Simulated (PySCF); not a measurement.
Members of one series of related molecules.

All values: B3LYP/def2-SVPD (PySCF) at GFN2-xTB geometries, gas phase, one conformer each. Core orbitals are frozen in the response; Δα² is half the sum of the squared differences of the principal polarisabilities.

Question: Rank by polarisability anisotropy Δα, highest first.
A. `[F:1][C:2]([F:3])([Cl:4])[C@H:5]1[CH2:6][O:7]1` with F1–C2–C5–C6 -167°
B. `[CH3:1][C@:2]1([C:3]([F:4])([F:5])[Cl:6])[CH2:7][O:8]1` with C1–C2–C3–F4 -173°
C. `[CH2:1]=[CH:2][C@:3]1([C:4]([F:5])([F:6])[Cl:7])[CH2:8][O:9]1` with C1–C2–C3–C4 -145°, C2–C3–C4–F5 -178°
D. `[F:1][C@@H:2]([Cl:3])[C@@H:4]1[CH2:5][O:6]1` with F1–C2–C4–C5 170°

Answer: C (2.92 Å³), B (2.56 Å³), D (1.88 Å³), A (1.59 Å³).

Question: Rank by HOMO–LUMO gap, lowest first.
A. `FC[C@@](F)(Cl)[C@H]1CO1`
B. `FC(Cl)(Cl)[C@@H]1CO1`
C. `FC(F)(Cl)C1COC1`
D. `F[C@@H](Cl)[C@@H]1CO1`
E. `C=C[C@]1(C(F)(F)Cl)CO1`
F. `C([C@]1(CO1)C(F)(F)Cl)=O`

Answer: F (5.98 eV), E (7.03 eV), C (7.17 eV), B (7.63 eV), A (7.93 eV), D (8.08 eV).

All values together:

| SMILES | change | formula | μ (D) | HOMO (eV) | LUMO (eV) | α (Å³) | Δα (Å³) | electrons | α per electron (Å³) |
| --- | --- | --- | --- | --- | --- | --- | --- | --- | --- |
| FC(F)(Cl)[C@H]1CO1 | parent | C3H3ClF2O | 2.33 | -8.58 | -0.37 | 7.97 | 1.59 | 64 | 0.125 |
| FC(F)(Cl)C1COC1 | CH2 inserted into a O-C bond | C4H5ClF2O | 1.56 | -7.58 | -0.40 | 9.72 | 2.65 | 72 | 0.135 |
| F[C@@H](Cl)[C@@H]1CO1 | terminal F group replaced by H | C3H4ClFO | 1.81 | -8.31 | -0.23 | 7.97 | 1.88 | 56 | 0.142 |
| CO[C@]1(C(F)(F)Cl)CO1 | H on C replaced by OCH3 | C4H5ClF2O2 | 1.59 | -8.47 | -0.32 | 10.42 | 1.76 | 80 | 0.130 |
| FC(F)(Cl)[C@@H]1CCO1 | CH2 inserted into a C-O bond | C4H5ClF2O | 3.05 | -7.83 | -0.21 | 9.59 | 1.54 | 72 | 0.133 |
| FC[C@@](F)(Cl)[C@H]1CO1 | CH2 inserted into a F-C bond | C4H5ClF2O | 0.77 | -8.34 | -0.40 | 9.70 | 1.39 | 72 | 0.135 |
| FC(Cl)(Cl)[C@@H]1CO1 | F replaced by Cl | C3H3Cl2FO | 2.26 | -8.49 | -0.86 | 9.90 | 1.48 | 72 | 0.138 |
| C=C[C@]1(C(F)(F)Cl)CO1 | H on C replaced by vinyl | C5H5ClF2O | 2.48 | -7.80 | -0.77 | 11.46 | 2.92 | 78 | 0.147 |
| C[C@]1(C(F)(F)Cl)CO1 | H on C replaced by CH3 | C4H5ClF2O | 2.56 | -8.40 | -0.31 | 9.78 | 2.56 | 72 | 0.136 |
| FC(F)(Cl)[C@]1(F)CO1 | H on C replaced by F | C3H2ClF3O | 2.09 | -9.18 | -0.62 | 8.21 | 2.85 | 72 | 0.114 |
| O=C[C@@]1(C(F)(F)Cl)CO1 | H on C replaced by CHO | C4H3ClF2O2 | 3.28 | -8.08 | -2.10 | 10.07 | 3.03 | 78 | 0.129 |

Conformers: `[F:1][C:2]([F:3])([Cl:4])[C@H:5]1[CH2:6][O:7]1` with F1–C2–C5–C6 -167°; `[F:1][C:2]([F:3])([Cl:4])[CH:5]1[CH2:6][O:7][CH2:8]1` with F1–C2–C5–C6 44°; `[F:1][C@@H:2]([Cl:3])[C@@H:4]1[CH2:5][O:6]1` with F1–C2–C4–C5 170°; `[CH3:1][O:2][C@:3]1([C:4]([F:5])([F:6])[Cl:7])[CH2:8][O:9]1` with C1–O2–C3–C4 -78°, O2–C3–C4–F5 -171°; `[F:1][C:2]([F:3])([Cl:4])[C@@H:5]1[CH2:6][CH2:7][O:8]1` with F1–C2–C5–C6 -179°; `[F:1][CH2:2][C@@:3]([F:4])([Cl:5])[C@H:6]1[CH2:7][O:8]1` with F1–C2–C3–F4 -168°, C2–C3–C6–C7 -49°; `[F:1][C:2]([Cl:3])([Cl:4])[C@@H:5]1[CH2:6][O:7]1` with F1–C2–C5–C6 166°; `[CH2:1]=[CH:2][C@:3]1([C:4]([F:5])([F:6])[Cl:7])[CH2:8][O:9]1` with C1–C2–C3–C4 -145°, C2–C3–C4–F5 -178°; `[CH3:1][C@:2]1([C:3]([F:4])([F:5])[Cl:6])[CH2:7][O:8]1` with C1–C2–C3–F4 -173°; `[F:1][C:2]([F:3])([Cl:4])[C@:5]1([F:6])[CH2:7][O:8]1` with F1–C2–C5–F6 62°; `[O:1]=[CH:2][C@@:3]1([C:4]([F:5])([F:6])[Cl:7])[CH2:8][O:9]1` with O1–C2–C3–C4 -15°, C2–C3–C4–F5 65°.

Q: Give the shifts from the parent, `FC(F)(Cl)[C@H]1CO1`.

A: 
| SMILES | change in μ (D) | change in HOMO (eV) | change in LUMO (eV) | change in mean α (Å³) |
| --- | --- | --- | --- | --- |
| FC(F)(Cl)C1COC1 | -0.77 | +1.00 | -0.03 | +1.75 |
| F[C@@H](Cl)[C@@H]1CO1 | -0.52 | +0.27 | +0.14 | 0.00 |
| CO[C@]1(C(F)(F)Cl)CO1 | -0.74 | +0.11 | +0.05 | +2.45 |
| FC(F)(Cl)[C@@H]1CCO1 | +0.72 | +0.75 | +0.16 | +1.62 |
| FC[C@@](F)(Cl)[C@H]1CO1 | -1.56 | +0.24 | -0.03 | +1.73 |
| FC(Cl)(Cl)[C@@H]1CO1 | -0.07 | +0.09 | -0.49 | +1.93 |
| C=C[C@]1(C(F)(F)Cl)CO1 | +0.15 | +0.78 | -0.40 | +3.49 |
| C[C@]1(C(F)(F)Cl)CO1 | +0.23 | +0.18 | +0.06 | +1.81 |
| FC(F)(Cl)[C@]1(F)CO1 | -0.24 | -0.60 | -0.25 | +0.24 |
| O=C[C@@]1(C(F)(F)Cl)CO1 | +0.95 | +0.50 | -1.73 | +2.10 |

Q: How closely does the mean polarisability follow the number of electrons in this set?

A: The correlation coefficient is 0.81; α per electron runs from 0.114 to 0.147 Å³.

Cost: 11 timed runs behind this (TDDFT B3LYP/def2-SVPD; inputs of 10 to 14 atoms) needed 36 s to 1.8 min of wall time each (median 74 s), on one thread of Arm Neoverse N1. The hosts were shared, so the times are rough.
